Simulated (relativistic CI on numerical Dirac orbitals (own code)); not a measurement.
Calculated levels, Cm39+

Method of calculation: Dirac-Coulomb-Breit CI, separate exchange-only KLI orbitals for each configuration, QED by a radiative potential, unscaled Slater integrals (own radial code, finite nucleus).

Configuration list (outside the closed core [Ar] 3d10): 4s2.4p6.4d10.4f11, 4s2.4p6.4d9.4f12, 4s2.4p6.4d10.4f10.5s, 4s2.4p6.4d8.4f13, 4s2.4p6.4d10.4f9.5s2, 4s2.4p6.4d10.4f10.5p, 4s2.4p5.4d10.4f12, 4s2.4p6.4d10.4f10.5d, 4s.4p6.4d10.4f12, 4s2.4p4.4d10.4f13, 4s2.4p5.4d9.4f13, 4p6.4d10.4f13, 4s.4p6.4d9.4f13, 4s.4p6.4d10.4f11.5s, 4s.4p5.4d10.4f13, 4p6.4d10.4f12.5s. Levels of other configurations are missing.

The lowest level is 4s2.4p6.4d10.4f11 4I°_15/2, with 82 % of that term; Hund's rules for 4s2.4p6.4d10.4f11 give 4I° with J = 15/2, in agreement.

```
No.      Configuration  Term     J  E (cm⁻¹)    %  Next component (%)  Lifetime (s)
  1  4s2.4p6.4d10.4f11   4I°  15/2         0   82              17 2K°              
  2  4s2.4p6.4d10.4f11   2G°   9/2     37456   45              35 4F°              
  3  4s2.4p6.4d10.4f11   2H°  11/2     51391   53              34 4G°      7.96e-01
  4  4s2.4p6.4d10.4f11   2P°   3/2     60302   39              35 2D°              
  5  4s2.4p6.4d10.4f11   2D°   5/2    104347   58              17 4F°      1.30e-02
  6  4s2.4p6.4d10.4f11   4I°  13/2    114499   94               5 2K°      2.02e-05
  7  4s2.4p6.4d10.4f11   2F°   7/2    127609   44              17 4D°      7.82e-03
  8  4s2.4p6.4d10.4f11   2H°   9/2    148888   38              35 4F°      3.20e-05
  9  4s2.4p6.4d10.4f11   4G°  11/2    159164   45              31 4I°      5.89e-05
 10  4s2.4p6.4d10.4f11   4F°   7/2    162626   60              33 2G°      2.61e-05
 11  4s2.4p6.4d10.4f11   4S°   3/2    167636   49              24 2D°      3.47e-05
 12  4s2.4p6.4d10.4f11   2K°  15/2    171978   64              19 2L°      3.68e-05
 13  4s2.4p6.4d10.4f11   4G°   9/2    184765   69              16 4F°      2.69e-05
 14  4s2.4p6.4d10.4f11   2D°   5/2    192974   48              30 4F°      6.08e-05
 15  4s2.4p6.4d10.4f11   2P°   1/2    201380   81              19 4D°      4.28e-05
 16  4s2.4p6.4d10.4f11   2I°  13/2    208831   61              38 2K°      1.86e-04
 17  4s2.4p6.4d10.4f11   2I°  11/2    217129   47              45 2H°      6.40e-05
 18  4s2.4p6.4d10.4f11   4D°   3/2    220752   39              35 2D°      2.83e-05
 19  4s2.4p6.4d10.4f11   4D°   7/2    224257   68              12 4G°      5.03e-05
 20  4s2.4p6.4d10.4f11   4G°   5/2    224606   38              31 2F°      3.41e-05
 21  4s2.4p6.4d10.4f11   2L°  17/2    224928  100                          5.72e-04
 22  4s2.4p6.4d10.4f11   4I°  11/2    250793   59              28 2H°      1.13e-05
 23  4s2.4p6.4d10.4f11   2H°   9/2    257881   53              20 2G°      5.39e-05
 24  4s2.4p6.4d10.4f11   2G°   9/2    274166   35              31 4I°      1.92e-05
 25  4s2.4p6.4d10.4f11   2G°   7/2    289437   66              19 4G°      3.37e-05
 26  4s2.4p6.4d10.4f11   4F°   5/2    300820   44              39 2D°      1.45e-05
 27  4s2.4p6.4d10.4f11   2P°   3/2    304337   30              28 4F°      1.50e-05
 28  4s2.4p6.4d10.4f11   2K°  13/2    311783   57              38 2I°      2.36e-05
 29  4s2.4p6.4d10.4f11   2G°   7/2    319997   67              24 4G°      2.98e-05
 30  4s2.4p6.4d10.4f11   2L°  15/2    338495   80              19 2K°      2.32e-05
```

Energies count from the lowest computed level; ° marks odd parity; lifetimes are radiative, by E1, M1, E2, M2 decay to levels of this space only; some are left blank where a channel outside the calculation adds to the decay or the decay crosses a small, uncertain gap.

The mean weight of the leading LS term, summed over parents, in these 30 levels is 57 %, and that of the leading jj configuration (from the same eigenvectors) 91 %, so jj coupling describes them better and the LS labels are nominal.

At this charge energies of transitions that change n are usually good to better than 1 %, and those within a shell (Δn = 0) to a few per cent. Terms inside the open d or f shell come out 10 to 20 % too wide with unscaled integrals.

LS names give the leading component of a level, which can be under half, so a name can repeat, a term be missing and a line seem to break the LS rules.

The run behind this needed 3 s of wall time on one thread (processor not recorded).
